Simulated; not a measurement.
Cd(vinyl)2 (C₄H₆Cd). Charge 0, multiplicity 1. Geometry PBE0-D4/def2-SVP.

Cartesian coordinates in Å:
```
Cd -0.006 0.356 0.332
C 0.693 1.700 -1.117
C 1.613 1.399 -2.044
H 0.292 2.723 -1.142
H 2.084 0.411 -2.120
H 1.951 2.132 -2.790
C -0.707 -1.005 1.763
C -1.600 -1.972 1.511
H -0.332 -0.945 2.795
H -2.046 -2.131 0.521
H -1.942 -2.668 2.290
```

In the def2 sets Cd takes a core potential, while STO-3G treats all electrons; there is no spin–orbit coupling.

**Question.** Estimate the orbital energies around the gap (eV) with HF/STO-3G, PBE-D4/def2-SVP, PBE-D4/def2-TZVP, r2SCANh-D4/def2-TZVP, PBE0-D4/def2-TZVP.

**Answer.** 
```json
{"orbital": "HOMO−13", "HF/STO-3G": "-18.51", "PBE-D4/def2-SVP": "-13.29", "PBE-D4/def2-TZVP": "-13.49", "r2SCANh-D4/def2-TZVP": "-14.86", "PBE0-D4/def2-TZVP": "-15.46"}
{"orbital": "HOMO−12", "HF/STO-3G": "-14.84", "PBE-D4/def2-SVP": "-12.55", "PBE-D4/def2-TZVP": "-12.59", "r2SCANh-D4/def2-TZVP": "-13.84", "PBE0-D4/def2-TZVP": "-14.70"}
{"orbital": "HOMO−11", "HF/STO-3G": "-14.62", "PBE-D4/def2-SVP": "-12.43", "PBE-D4/def2-TZVP": "-12.45", "r2SCANh-D4/def2-TZVP": "-13.72", "PBE0-D4/def2-TZVP": "-14.63"}
{"orbital": "HOMO−10", "HF/STO-3G": "-13.08", "PBE-D4/def2-SVP": "-12.38", "PBE-D4/def2-TZVP": "-12.40", "r2SCANh-D4/def2-TZVP": "-13.72", "PBE0-D4/def2-TZVP": "-14.63"}
{"orbital": "HOMO−9", "HF/STO-3G": "-12.84", "PBE-D4/def2-SVP": "-12.38", "PBE-D4/def2-TZVP": "-12.39", "r2SCANh-D4/def2-TZVP": "-13.71", "PBE0-D4/def2-TZVP": "-14.61"}
{"orbital": "HOMO−8", "HF/STO-3G": "-11.84", "PBE-D4/def2-SVP": "-12.27", "PBE-D4/def2-TZVP": "-12.32", "r2SCANh-D4/def2-TZVP": "-13.57", "PBE0-D4/def2-TZVP": "-14.36"}
{"orbital": "HOMO−7", "HF/STO-3G": "-11.84", "PBE-D4/def2-SVP": "-10.53", "PBE-D4/def2-TZVP": "-10.62", "r2SCANh-D4/def2-TZVP": "-11.65", "PBE0-D4/def2-TZVP": "-12.26"}
{"orbital": "HOMO−6", "HF/STO-3G": "-11.76", "PBE-D4/def2-SVP": "-10.48", "PBE-D4/def2-TZVP": "-10.57", "r2SCANh-D4/def2-TZVP": "-11.59", "PBE0-D4/def2-TZVP": "-12.21"}
{"orbital": "HOMO−5", "HF/STO-3G": "-11.49", "PBE-D4/def2-SVP": "-9.28", "PBE-D4/def2-TZVP": "-9.36", "r2SCANh-D4/def2-TZVP": "-10.28", "PBE0-D4/def2-TZVP": "-10.90"}
{"orbital": "HOMO−4", "HF/STO-3G": "-11.49", "PBE-D4/def2-SVP": "-9.22", "PBE-D4/def2-TZVP": "-9.31", "r2SCANh-D4/def2-TZVP": "-10.24", "PBE0-D4/def2-TZVP": "-10.85"}
{"orbital": "HOMO−3", "HF/STO-3G": "-8.00", "PBE-D4/def2-SVP": "-7.11", "PBE-D4/def2-TZVP": "-7.18", "r2SCANh-D4/def2-TZVP": "-7.82", "PBE0-D4/def2-TZVP": "-8.35"}
{"orbital": "HOMO−2", "HF/STO-3G": "-7.69", "PBE-D4/def2-SVP": "-6.46", "PBE-D4/def2-TZVP": "-6.55", "r2SCANh-D4/def2-TZVP": "-7.14", "PBE0-D4/def2-TZVP": "-7.62"}
{"orbital": "HOMO−1", "HF/STO-3G": "-7.65", "PBE-D4/def2-SVP": "-6.40", "PBE-D4/def2-TZVP": "-6.50", "r2SCANh-D4/def2-TZVP": "-7.09", "PBE0-D4/def2-TZVP": "-7.57"}
{"orbital": "HOMO", "HF/STO-3G": "-7.57", "PBE-D4/def2-SVP": "-5.91", "PBE-D4/def2-TZVP": "-5.99", "r2SCANh-D4/def2-TZVP": "-6.62", "PBE0-D4/def2-TZVP": "-7.13"}
{"orbital": "LUMO", "HF/STO-3G": "7.53", "PBE-D4/def2-SVP": "-1.43", "PBE-D4/def2-TZVP": "-1.55", "r2SCANh-D4/def2-TZVP": "-1.02", "PBE0-D4/def2-TZVP": "-0.72"}
{"orbital": "LUMO+1", "HF/STO-3G": "7.77", "PBE-D4/def2-SVP": "-1.33", "PBE-D4/def2-TZVP": "-1.44", "r2SCANh-D4/def2-TZVP": "-0.90", "PBE0-D4/def2-TZVP": "-0.62"}
{"orbital": "LUMO+2", "HF/STO-3G": "10.24", "PBE-D4/def2-SVP": "-0.37", "PBE-D4/def2-TZVP": "-0.54", "r2SCANh-D4/def2-TZVP": "0.06", "PBE0-D4/def2-TZVP": "0.23"}
{"orbital": "LUMO+3", "HF/STO-3G": "10.83", "PBE-D4/def2-SVP": "0.08", "PBE-D4/def2-TZVP": "-0.12", "r2SCANh-D4/def2-TZVP": "0.58", "PBE0-D4/def2-TZVP": "0.83"}
{"orbital": "LUMO+4", "HF/STO-3G": "11.18", "PBE-D4/def2-SVP": "0.28", "PBE-D4/def2-TZVP": "0.07", "r2SCANh-D4/def2-TZVP": "0.79", "PBE0-D4/def2-TZVP": "1.01"}
{"orbital": "LUMO+5", "HF/STO-3G": "18.20", "PBE-D4/def2-SVP": "1.69", "PBE-D4/def2-TZVP": "1.24", "r2SCANh-D4/def2-TZVP": "2.22", "PBE0-D4/def2-TZVP": "2.00"}
```

Timing: 5 timed runs behind this (inputs of 11 atoms) took 0.3 to 5.5 s of wall time each (median 1.6 s), on 4 threads of Arm Neoverse V1. Of these: PBE-D4/def2-SVP single point, 0.95 s; PBE-D4/def2-TZVP single point, 1.6 s; PBE0-D4/def2-TZVP single point, 2.2 s; r2SCANh-D4/def2-TZVP single point, 5.5 s. Launch command: `dft run in.yaml --threads 4 --pin off --events-out ev --progress --plain --max-ram 3916MiB`. Each time covers all that its run computed. The hosts were shared, and the program was a development build.
